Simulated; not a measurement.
Basis-set extrapolation for `F[SiH2]C#C[SiH2]` radical (PBE0-D4/def2-TZVP geometry, frozen core). Multiplicity 2, UHF reference.

|  | def2-TZVPP | def2-QZVPP |
| --- | --- | --- |
| HF | -755.457603 | -755.483582 |
| MP2 correlation | -0.751644 | -0.811838 |
| CCSD(T) correlation | -0.831250 | not run |

Energies in hartree. Use E(X) = E(∞) + A·exp(−7.88·√X) for Hartree–Fock and E(X) = E(∞) + B·X^(−2.97) for correlation, with X = 3 and 4, and add CCSD(T) minus MP2 of the smaller set to the MP2 limit.

Task: What is the CCSD(T) energy at the basis-set limit?

Result: HF limit: -755.483582 + (-0.025979) × 0.13774 = -755.48716. MP2 limit: -0.811838 + (-0.060194) × 0.74074 = -0.85643. Higher-order term: -0.831250 − (-0.751644) = -0.07961. Total: -756.42320 hartree, 84.3 kcal/mol below CCSD(T)/def2-TZVPP.

The UHF reference is spin-contaminated (⟨S²⟩ = 0.90, T1 = 0.028).

Wall-clock times of runs on this molecule (9 atoms): PBE0-D4/def2-TZVPP single point, 1.9 s; CCSD(T)/def2-TZVPP single point, 4 min. They ran on 4 threads of AMD EPYC 9R45. The hosts were shared with other jobs. The program was a development build.
